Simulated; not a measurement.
Task: These are the eigenvalues of the occupied orbitals of an atom or ion with whole-number occupations (eV). Method: scalar-relativistic Kohn-Sham, exchange-only LDA, spin-polarised, spherical densities, point nucleus; computed with a radial shooting solver on a logarithmic mesh with Libxc functionals.

1s down: -121052.0
1s up: -121052.0
2s up: -24278.54
2s down: -24278.21
2p up: -20415.27
2p down: -20414.97
3s up: -7554.888
3s down: -7549.371
3p up: -6482.354
3p down: -6476.547
3d up: -5579.771
3d down: -5575.178
4s up: -3174.892
4s down: -3167.389
4p up: -2799.046
4p down: -2792.086
4d up: -2446.004
4d down: -2439.077
4f up: -2109.176

Which element is it, and in what charge state? The configuration may be excited. Open shells, if any, are filled with parallel spins first.

Result: Z = 93, neptunium, charge +44: Np44+ in [Kr] 4d10 4f3. The list shows which subshells hold electrons but not how many an open one holds; the 1s level, -4448.6 hartree, gives Z - s = 94.3 by -(Z - s)^2/2, which with screening and relativity narrows Z to a few neighbours, and the depths of the outer levels then fix element, charge and occupations together.

The calculation behind this took 0.22 s (wall time) on one thread (processor not recorded).
